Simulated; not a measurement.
A structure relaxed at r2SCAN-D4/def2-SVP, charge -2, singlet:

```xyz
45

B     1.875   -0.804    0.473
B     1.188   -2.909    2.354
B     2.109   -1.400    2.154
B     0.546   -1.381    2.969
B     0.377   -3.246    0.798
B    -0.529   -2.499    2.131
B     0.813   -1.952   -0.380
B    -0.762   -1.902    0.449
B     2.021   -2.561    0.813
B     0.760    1.901   -0.445
B    -1.183    2.908   -2.357
B     0.532    2.496   -2.128
B    -0.542    1.378   -2.968
B    -2.022    2.564   -0.817
B    -2.108    1.401   -2.157
B    -0.818    1.955    0.379
B    -1.879    0.807   -0.474
B    -0.376    3.246   -0.799
C    -0.548   -0.834    1.758
C     0.946   -0.211    1.771
C    -0.948    0.211   -1.770
C     0.548    0.831   -1.753
Fe   -0.002    0.000    0.002
H    -1.350   -0.244    2.208
H     2.823   -0.182    0.050
H     1.538   -3.768    3.136
H     3.084   -1.077    2.794
H     0.382   -1.012    4.106
H     0.136   -4.386    0.457
H     1.085    0.770    2.230
H    -1.454   -2.968    2.753
H     0.959   -2.277   -1.548
H    -1.865   -2.135    0.009
H     3.005   -3.191    0.483
H    -1.087   -0.771   -2.227
H     1.861    2.133   -0.002
H    -1.531    3.766   -3.140
H     1.460    2.962   -2.749
H    -0.376    1.008   -4.104
H    -3.006    3.196   -0.492
H     1.350    0.240   -2.201
H    -3.081    1.079   -2.799
H    -0.967    2.282    1.546
H    -2.829    0.187   -0.054
H    -0.135    4.387   -0.460
```

**Question.** Give its formula, name or SMILES and point group.

**Answer.** [Fe(1,2-C2B9H11)2]2- (C₄H₂₂B₁₈Fe²⁻). Point group C2h (tolerance 0.1 Å).

**Question.** Summarise the bond lengths by kind (pairs closer than 1.2 times the sum of covalent radii, bridged metal pairs left out).

**Answer.** 36 × B–B 1.76 to 1.80 Å; 12 × B–C 1.70 to 1.72 Å; 6 × B–Fe 2.10 to 2.15 Å; 4 × C–Fe 2.02 Å; 2 × C–C 1.62 Å; 18 × B–H 1.21 to 1.22 Å; 4 × C–H 1.09 Å. The metal has 10 neighbours: B 2.10 Å, B 2.15 Å, B 2.10 Å, B 2.10 Å, B 2.15 Å, B 2.10 Å, C 2.02 Å, C 2.02 Å, C 2.02 Å, C 2.02 Å.

Single mean-field runs in def2-SVP are fitted with def2-universal-jkfit. A multiply charged anion in the gas phase is held together partly by the finite basis. The restricted singlet is unstable towards broken spin symmetry in Hartree–Fock (as tested in another run); at r2SCAN-D4/def2-SVP this wasn't settled. The highest occupied level of the charge -2 singlet lies above zero (up to 2.02 eV). The electron is either unbound and held by the finite basis, or the level is raised by self-interaction error. Another isomer (singlet) lies 1.17 eV lower at PBE0-D4/def2-TZVP; other spin states weren't run for this one.

Run time: the r2SCAN-D4/def2-SVP relaxation behind this (45 atoms in its input) took 29 s of wall time on one NVIDIA H100 GPU, with 2 threads of AMD EPYC 7R13. The command was `dft run in.yaml --threads 2 --pin off --events-out ev --progress --plain --max-ram 22528MiB --backend cuda --devices 0, --max-vram 18GiB`. The host and GPU were shared with other jobs. The program was a development build.
